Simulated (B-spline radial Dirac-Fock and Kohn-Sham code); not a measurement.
# Electron momentum distribution of At²²⁺: Compton profiles

System: the At²²⁺ ion in the configuration [Kr] 4d10 4f14 5s2 5p1.

Calculated with a radial finite-basis atomic code, using the impulse approximation on Dirac-Fock densities. pz is in atomic units of momentum; subshell profiles are per electron, for a selection of subshells; open shells are spread over both j values by their weights.

| pz | J total | J 3p1/2 | J 5s1/2 | J 5p3/2 |
| --- | --- | --- | --- | --- |
| 1.4 | 3.380 | 0.0382 | 0.127 | 0.151 |
| 1.6 | 3.309 | 0.0382 | 0.105 | 0.141 |
| 1.8 | 3.238 | 0.0382 | 0.0856 | 0.129 |
| 2 | 3.170 | 0.0382 | 0.0690 | 0.115 |
| 2.5 | 3.012 | 0.0381 | 0.0421 | 0.0793 |
| 3 | 2.874 | 0.0379 | 0.0320 | 0.0485 |
| 4 | 2.607 | 0.0374 | 0.0301 | 0.0194 |
| 5 | 2.294 | 0.0363 | 0.0232 | 0.0164 |
| 7 | 1.629 | 0.0325 | 0.00620 | 0.0102 |
| 10 | 0.9571 | 0.0235 | 0.00375 | 0.00194 |
| 15 | 0.4727 | 0.00916 | 0.000928 | 0.00131 |
| 20 | 0.2663 | 0.00283 | 0.000357 | 0.000375 |
| 30 | 0.1049 | 0.00141 | 0.000184 | 0.000108 |
| 40 | 0.04963 | 0.00114 | 3.48e-05 | 8.09e-05 |
| 60 | 0.01610 | 0.000374 | 1.10e-05 | 1.90e-05 |
| 100 | 0.003599 | 4.00e-05 | 5.03e-06 | 1.16e-06 |

Question: What is the peak value J(0), and which subshell contributes most to it?

Answer: J(0) = 3.689. The 5s1/2 subshell gives the largest part, 13 %.

Mean momentum ⟨p⟩ by subshell (a.u.): 1s1/2 96.3, 2s1/2 34.3, 2p1/2 44.8, 2p3/2 37.7, 3s1/2 17.2, 3p1/2 20.5, 3p3/2 18.4, 3d3/2 22.1, 3d5/2 21.4, 4s1/2 9.11, 4p1/2 10.2, 4p3/2 9.36, 4d3/2 10.5, 4d5/2 10.2, 4f5/2 11.1, 4f7/2 10.9, 5s1/2 4.93, 5p1/2 5.35, 5p3/2 5.03.
